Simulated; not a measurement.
An input meant for Rh(trop)3 (C21H15O6Rh) (charge 0, triplet; atoms displaced at random, 0.03 Å in each coordinate).

```yaml
crystal:
  periodic: [false, false, false]
  atoms:
    - {symbol: Rh, position_ang: [0.018542, 0.028731, 0.015895]}
    - {symbol: O, position_ang: [0.131228, 0.017092, 1.994225]}
    - {symbol: C, position_ang: [1.392328, -0.004132, 2.370468]}
    - {symbol: C, position_ang: [1.589951, 0.011780, 3.805233]}
    - {symbol: C, position_ang: [2.817118, 0.030769, 4.583605]}
    - {symbol: C, position_ang: [4.146513, -0.050106, 4.102627]}
    - {symbol: C, position_ang: [4.587170, -0.072629, 2.791159]}
    - {symbol: C, position_ang: [3.842762, -0.102743, 1.619581]}
    - {symbol: C, position_ang: [2.385381, -0.033965, 1.355900]}
    - {symbol: O, position_ang: [2.031321, -0.087373, 0.128675]}
    - {symbol: H, position_ang: [2.736401, 0.104248, 5.577524]}
    - {symbol: H, position_ang: [2.686401, 0.054248, 5.577524]}
    - {symbol: H, position_ang: [4.939897, -0.039637, 4.870987]}
    - {symbol: H, position_ang: [5.675881, -0.121450, 2.642143]}
    - {symbol: H, position_ang: [4.379325, -0.180343, 0.638321]}
    - {symbol: O, position_ang: [-1.965379, 0.197535, -0.010666]}
    - {symbol: C, position_ang: [-2.479273, 1.360586, -0.042043]}
    - {symbol: C, position_ang: [-3.792840, 1.602278, -0.016656]}
    - {symbol: C, position_ang: [-4.526975, 2.819555, -0.093006]}
    - {symbol: C, position_ang: [-4.054862, 4.113408, 0.055498]}
    - {symbol: C, position_ang: [-2.730525, 4.532227, 0.086059]}
    - {symbol: C, position_ang: [-1.603379, 3.829741, 0.102193]}
    - {symbol: C, position_ang: [-1.390323, 2.370804, 0.061909]}
    - {symbol: O, position_ang: [-0.216485, 1.997410, 0.043392]}
    - {symbol: H, position_ang: [-4.375082, 0.709313, -0.066492]}
    - {symbol: H, position_ang: [-5.657988, 2.617048, -0.055159]}
    - {symbol: H, position_ang: [-4.840611, 4.877722, 0.066221]}
    - {symbol: H, position_ang: [-2.656066, 5.662142, 0.141844]}
    - {symbol: H, position_ang: [-0.604585, 4.366429, 0.188134]}
    - {symbol: O, position_ang: [0.007318, -1.979941, -0.139194]}
    - {symbol: C, position_ang: [0.068289, -2.393287, -1.379837]}
    - {symbol: C, position_ang: [0.085188, -3.777879, -1.609942]}
    - {symbol: C, position_ang: [0.062972, -4.602588, -2.769010]}
    - {symbol: C, position_ang: [0.003694, -4.049458, -4.135080]}
    - {symbol: C, position_ang: [-0.082581, -2.724235, -4.485068]}
    - {symbol: C, position_ang: [-0.107259, -1.589919, -3.860524]}
    - {symbol: C, position_ang: [-0.048053, -1.335939, -2.448546]}
    - {symbol: O, position_ang: [-0.025527, -0.187340, -2.022366]}
    - {symbol: H, position_ang: [0.157344, -4.376898, -0.674845]}
    - {symbol: H, position_ang: [0.059747, -5.666035, -2.607850]}
    - {symbol: H, position_ang: [-0.021875, -4.845830, -4.879598]}
    - {symbol: H, position_ang: [-0.119184, -2.622119, -5.643581]}
    - {symbol: H, position_ang: [-0.160239, -0.648283, -4.411953]}
basis:
  gaussian: {orbitals: STO-3G}
magnetization: {spin_polarized: true, initial_magnetization: 2}
hamiltonian: {xc: {name: HSE06}, pseudopotentials: {relativity: none}}
scf: {omitted_lower_state_checks: [starts]}
```

```sh
$ dft run in.yaml --threads 2 --pin off --events-out ev --progress --plain --max-ram 22528MiB --backend cuda --devices 0, --max-vram 18GiB
```

Shortened log:

```
Functional definition: HSE06
2527 factors; integrals over basis functions are off by at most 2.5e-4 eV
230 factors; integrals over basis functions are off by at most 1.9e-7 eV
mean field evaluation 1: about -159931.6886 eV, gradient 5.1e1 eV
mean field evaluation 2: about -159753.5622 eV, gradient 1.2e2 eV
mean field evaluation 4: about -159945.0318 eV, gradient 2.0e1 eV
mean field evaluation 8: about -159946.5392 eV, gradient 1.7e1 eV
mean field evaluation 16: about -159948.9227 eV, gradient 4.9e-1 eV
mean field evaluation 32: about -159948.9291 eV, gradient 1.5e-3 eV
mean field -159948.92914698 eV, -5878.0147288735 hartree, gradient 4.4e-6 eV, S^2 2.127909; 0 other end points of the search recorded, 0 dependent functions left out
reference -159948.92921021 eV, -5878.0147311969 hartree; 118, 116 occupied and 59, 61 virtual orbitals, 2527 factors
Total energy: -159948.92921021 eV, -5878.0147311969 hartree
Checks for a lower state left out: starts
```

Something in this input is off. What?

One atom was put on top of another. Self-consistency was reached. The result belongs to that input, not to the species as meant. The charge 0 triplet is spin-contaminated (final ⟨S²⟩ up to 2.13, 2.00 for a pure state).

Cost: the run behind this (43 atoms in its input) needed 8.5 s (wall time) on one NVIDIA H100 GPU, with 2 threads of AMD EPYC 7R13. The host and GPU were shared with other jobs. The program was a development build.
